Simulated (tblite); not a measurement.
Parent: `[CH2:1]=[C:2]1[CH2:3][C@H:4]1[O:5][SiH2:6][F:7]` with C3–C4–O5–Si6 147°, C4–O5–Si6–F7 64°, C4H7FOSi.

Computed geometry: GFN2-xTB, gas phase. One conformer each, not checked by frequencies here.

```json
{"coordinate of the parent": "C1=C2", "value": "1.308 Å"}
{"coordinate of the parent": "C2–C3", "value": "1.468 Å"}
{"coordinate of the parent": "C3–C4", "value": "1.515 Å"}
{"coordinate of the parent": "C4–O5", "value": "1.388 Å"}
{"coordinate of the parent": "O5–Si6", "value": "1.607 Å"}
{"coordinate of the parent": "Si6–F7", "value": "1.612 Å"}
{"coordinate of the parent": "C2–C4", "value": "1.468 Å"}
{"coordinate of the parent": "C1–C2–C3", "value": "149.3°"}
{"coordinate of the parent": "C1–C2–C4", "value": "148.4°"}
{"coordinate of the parent": "C3–C2–C4", "value": "62.1°"}
{"coordinate of the parent": "C2–C3–C4", "value": "58.9°"}
{"coordinate of the parent": "C3–C4–O5", "value": "118.1°"}
{"coordinate of the parent": "C2–C4–C3", "value": "59.0°"}
{"coordinate of the parent": "C2–C4–O5", "value": "120.3°"}
{"coordinate of the parent": "C4–O5–Si6", "value": "133.4°"}
{"coordinate of the parent": "O5–Si6–F7", "value": "109.7°"}
```

**Question.** How does the shared frame change in `[CH:1]#[C:2][C@@H:3]1[C:4](=[CH2:5])[C@@H:6]1[O:7][SiH2:8][F:9]` with C4–C6–O7–Si8 -37°, C6–O7–Si8–F9 160°, C6H7FOSi? Atoms pair as C1 = C5, C2 = C4, C3 = C3, C4 = C6, O5 = O7, Si6 = Si8, F7 = F9 (parent first).

**Answer.** 
```csv
parent,relative,value in the relative,change
C1=C2,C5=C4,1.307 Å,-0.001
C2–C3,C4–C3,1.480 Å,+0.012
C3–C4,C3–C6,1.537 Å,+0.022
C4–O5,C6–O7,1.370 Å,-0.018
O5–Si6,O7–Si8,1.610 Å,+0.003
Si6–F7,Si8–F9,1.601 Å,-0.011
C2–C4,C4–C6,1.465 Å,-0.003
C1–C2–C3,C5–C4–C3,147.4°,-1.9
C1–C2–C4,C5–C4–C6,149.1°,+0.7
C3–C2–C4,C3–C4–C6,62.9°,+0.8
C2–C3–C4,C4–C3–C6,58.1°,-0.8
C3–C4–O5,C3–C6–O7,124.0°,+5.9
C2–C4–C3,C4–C6–C3,59.0°,0.0
C2–C4–O5,C4–C6–O7,122.2°,+1.9
C4–O5–Si6,C6–O7–Si8,135.4°,+2.0
O5–Si6–F7,O7–Si8–F9,100.0°,-9.7
```

Of the parent's bonds, C3–C4 changes most (+0.022 Å). Bonds of the relative outside the shared frame: C1≡C2 1.199, C2–C3 1.426 Å. Point group C1 → C1.

**Question.** How does the shared frame change in `[CH2:1]=[CH:2][C@@H:3]1[C:4](=[CH2:5])[C@@H:6]1[O:7][SiH2:8][F:9]` with C1–C2–C3–C4 -156°, C4–C6–O7–Si8 -36°, C6–O7–Si8–F9 163°, C6H9FOSi? Atoms pair as C1 = C5, C2 = C4, C3 = C3, C4 = C6, O5 = O7, Si6 = Si8, F7 = F9 (parent first).

**Answer.** 
| parent | relative | value in the relative | change |
| --- | --- | --- | --- |
| C1=C2 | C5=C4 | 1.308 Å | 0.000 |
| C2–C3 | C4–C3 | 1.477 Å | +0.009 |
| C3–C4 | C3–C6 | 1.541 Å | +0.026 |
| C4–O5 | C6–O7 | 1.372 Å | -0.016 |
| O5–Si6 | O7–Si8 | 1.606 Å | -0.001 |
| Si6–F7 | Si8–F9 | 1.599 Å | -0.013 |
| C2–C4 | C4–C6 | 1.463 Å | -0.005 |
| C1–C2–C3 | C5–C4–C3 | 147.4° | -1.9 |
| C1–C2–C4 | C5–C4–C6 | 148.8° | +0.4 |
| C3–C2–C4 | C3–C4–C6 | 63.2° | +1.1 |
| C2–C3–C4 | C4–C3–C6 | 58.0° | -0.9 |
| C3–C4–O5 | C3–C6–O7 | 124.5° | +6.4 |
| C2–C4–C3 | C4–C6–C3 | 58.9° | -0.1 |
| C2–C4–O5 | C4–C6–O7 | 123.0° | +2.7 |
| C4–O5–Si6 | C6–O7–Si8 | 137.5° | +4.1 |
| O5–Si6–F7 | O7–Si8–F9 | 100.6° | -9.1 |

Of the parent's bonds, C3–C4 changes most (+0.026 Å). Bonds of the relative outside the shared frame: C1=C2 1.323, C2–C3 1.470 Å. Point group C1 → C1.

Cost: 3 timed runs behind this (GFN2-xTB geometry optimisation; inputs of 14 to 18 atoms) needed 0.69 to 2.5 s of wall time each, on one thread of Arm Neoverse N1. The hosts were shared, so the times are rough.
